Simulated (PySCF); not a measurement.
## Property card for `Cc1cccc(F)c1`

Species: C7H7F.
Z-matrix (Å and degrees, GFN2-xTB geometry), rows numbered from 1:
```
C 
C   1  1.4976
C   2  1.3902  1  120.82
C   3  1.3836  2  120.99  1   179.01
C   4  1.3841  3  120.45  2     0.03
C   5  1.3820  4  118.11  3    -0.18
F   6  1.3516  5  119.05  4  -179.88
C   6  1.3813  5  122.25  4     0.13
H   1  1.0873  2  110.88  3    30.48
H   1  1.0904  2  109.86  3   -88.83
H   1  1.0871  2  110.95  3   151.80
H   3  1.0802  2  119.33  1    -1.04
H   4  1.0797  3  119.89  2  -179.98
H   5  1.0780  4  121.83  3   179.75
H   8  1.0790  2  121.03  1     0.98
```

Structural features include: benzene ring and C–F bond.

From GFN2-xTB geometry:

| Quantity | Value |
| --- | --- |
| Rotational constants A, B, C of the GFN2-xTB geometry | 3.695, 1.777, 1.209 GHz |

From CAM-B3LYP/def2-SVPD ground state and vertical TDDFT (core frozen in the response) (PySCF):

| Property | Result |
| --- | --- |
| Dipole moment | 1.96 D |
| HOMO energy | -8.34 eV |
| LUMO energy | 0.64 eV |
| HOMO–LUMO gap | 8.98 eV |
| Lowest singlet excitation | 5.43 eV (228 nm, f = 0.011) |
| Strongest line among the 8 lowest singlet transitions | S5 at 7.10 eV (175 nm, f = 0.709) |
| Lowest triplet excitation (Tamm–Dancoff) | 4.13 eV |
| Static isotropic polarisability | 79.2 au |
| Electronic spatial extent ⟨r²⟩ about the centre of nuclear charge | 946 bohr² |

Monoisotopic mass (most abundant isotopes): 110.0532 u.

The vertical singlet–triplet gap S1 − T1 is 1.30 eV (TDDFT singlet less Tamm–Dancoff triplet; S1: HOMO→LUMO, weight 0.63, beside HOMO−1→LUMO+1, weight 0.32; T1: HOMO→LUMO+1, weight 0.48, beside HOMO−1→LUMO, weight 0.42). The polarisability is 11.73 Å³ as a volume (1 au = 0.148185 Å³), or 1.36 au for each of the 58 electrons. The rotational constants make it an asymmetric top with κ = (2B − A − C)/(A − C) = -0.54, nearer the prolate limit (−1). The largest Löwdin shares of the HOMO are 0.22 on C3, 0.18 on C5, 0.17 on C6 and 0.15 on C2. No computed singlet falls in the visible range (750 to 380 nm, 1.65 to 3.26 eV); S1 lies 2.17 eV above its blue end. The dipole equals about 6.5 × 10⁻³⁰ C·m (1 D = 3.33564 × 10⁻³⁰ C·m). With B = h/(8π²I), that is 505.379 GHz u Å² over I, the principal moments of inertia are 136.8, 284.3 and 418.0 u Å² (most abundant isotopes). S1 lies 3.55 eV below the HOMO–LUMO gap; its leading configuration is HOMO→LUMO, weight 0.63, beside HOMO−1→LUMO+1, weight 0.32.

Isolated species at its GFN2-xTB geometry, gas phase.

Run time: the TDDFT CAM-B3LYP/def2-SVPD run behind this (15 atoms in its input) took 48 s on one thread (processor not recorded).
